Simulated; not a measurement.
`N[CH2][InH2]` + `B[SiH](F)S` → `B[SiH](F)[S][InH2]` + CH₃NH₂ at 500 K and 1 bar (ligand exchange at the In–C bond).

Program: an electronic-structure code. Geometries: PBE0-D4/def2-TZVP. ΔE: electronic, gas phase. CCSD(T)/CBS is the MP2 limit (def2-TZVPP, def2-QZVPP) plus CCSD(T) − MP2 in def2-TZVPP, frozen cores. Elements past krypton have def2 core potentials. For In outer-core shells are correlated without core-valence functions, which leaves a few kJ/mol of doubt a bond. One conformer a species, not always the lowest. Close contacts that the SMILES don't draw, and that count in the energies: S···B 2.08 Å in `B[SiH](F)S`; S···B 2.09 Å in `B[SiH](F)[S][InH2]`.

```json
{"species": "`N[CH2][InH2]`", "CCSD(T)/CBS energy (Eh)": "-286.12674", "H − E (kJ/mol)": "209.8", "S (J/(mol·K))": "377.5"}
{"species": "`B[SiH](F)S`", "CCSD(T)/CBS energy (Eh)": "-813.90318", "H − E (kJ/mol)": "152.8", "S (J/(mol·K))": "372.4"}
{"species": "`B[SiH](F)[S][InH2]`", "CCSD(T)/CBS energy (Eh)": "-1004.34611", "H − E (kJ/mol)": "180.1", "S (J/(mol·K))": "454.9"}
{"species": "CH₃NH₂", "CCSD(T)/CBS energy (Eh)": "-95.75281", "H − E (kJ/mol)": "191.8", "S (J/(mol·K))": "270.3"}
```

H − E and S are ideal-gas, rigid-rotor, harmonic terms from PBE0-D4/def2-TZVP, for one conformer and one mirror image of each species. 1 Eh = 2625.50 kJ/mol, R = 8.31446 J/(mol·K).

By hand: ΔE, ΔH, ΔS and ΔG.

ΔE = (-1004.34611) + (-95.75281) − (-286.12674) − (-813.90318) = -0.06900 Eh = -181.2 kJ/mol. Δ(H − E) = 180.1 + 191.8 − 209.8 − 152.8 = 9.3, so ΔH = -171.9 kJ/mol. ΔS = 454.9 + 270.3 − 377.5 − 372.4 = -24.7 J/(mol·K). ΔG = -171.9 − 500 × (-24.7)/1000 = -159.6 kJ/mol.

By hand: the equilibrium constant, and the temperature at which ΔG would vanish if ΔH and ΔS stayed fixed.

log₁₀ K = −ΔG/(RT ln 10) = 16.7. ΔG = 0 at ΔH/ΔS = 6960 K, far beyond where these terms or the molecules hold.

ΔH outweighs TΔS. A doubt of 5 kJ/mol in ΔE shifts log₁₀ K by 0.5 here. Other conformers and mirror images would add mixing entropy, several J/(mol·K) or more a flexible species. These are equilibria of isolated gas molecules and say nothing of rates. Largest T1 diagnostic: 0.015 (customary marks: 0.02 for closed shells, 0.045 for open ones).

Wall times of runs on species here (7 to 10 atoms): PBE0-D4/def2-TZVPP single point (4 runs), 1.1 to 4.8 s each on 2 to 4 threads; CCSD(T)/def2-QZVPP single point, 17 s on one NVIDIA H100 GPU, with 2 threads; CCSD(T)/def2-TZVPP single point (4 runs), 7 s to 3.1 min each on 2 to 4 threads, plus one NVIDIA H100 GPU for one of the runs; PBE0-D4/def2-TZVP vibrational analysis (4 runs), 25 s to 3.6 min each on 2 to 4 threads. They ran on various AMD EPYC and Intel Xeon processors (where recorded). Some hosts and some GPUs were shared with other jobs. The program was a development build.
